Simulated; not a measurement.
CH6GaInS. The species carries charge 0 and has multiplicity 1. In takes the def2 core potential. The bonds changed during the relaxation, so this is another structure than the one it started from.

```xyz
10

C    -1.1435    0.4680    0.9354
In    0.9658   -0.6646   -2.8278
Ga    0.6450    0.5497    0.1024
S     1.4040   -1.6866   -0.3134
H    -1.8323   -0.1346    0.3396
H    -1.0775    0.0289    1.9329
H    -1.5666    1.4702    1.0315
H     0.4939    0.9542   -1.5422
H     1.9154    1.2914    0.6493
H     0.1959   -2.2766   -0.3077
```

(1) List the harmonic frequencies (cm⁻¹, unscaled) at PBE0-D4/def2-TZVP. (Estimate.)

(2) Is this a minimum?

(3) Give the ideal-gas thermochemistry at 298.15 K and 1 bar (rigid rotor, harmonic oscillator; point group C1, symmetry number 1).

(4) Rotational constants (cm⁻¹)?

## Answers

(1) The program gave: 37, 100, 124, 137, 174, 284, 369, 411, 484, 567, 611, 677, 741, 759, 949, 1220, 1450, 1453, 1464, 1956, 2701, 3051, 3137, 3141.

(2) Yes, all 24 modes are real.

(3) Zero-point energy 155.5 kJ/mol; H(298) − E = 180.1 kJ/mol; entropy 398.1 J/(mol·K), of which translation 176.9, rotation 123.7, vibration 97.5; G(298) − E = 61.4 kJ/mol. Modes under 100 cm⁻¹ are hindered rotations or soft bends, so the harmonic entropy is rough.

(4) 0.1044, 0.02705, 0.02395.

Wall-clock times of runs on this molecule (10 atoms): PBE0-D4/def2-TZVP relaxation, 26 s; PBE0-D4/def2-TZVP vibrational analysis, 2.2 min. They ran on 4 threads (processor not recorded). The program was a development build.
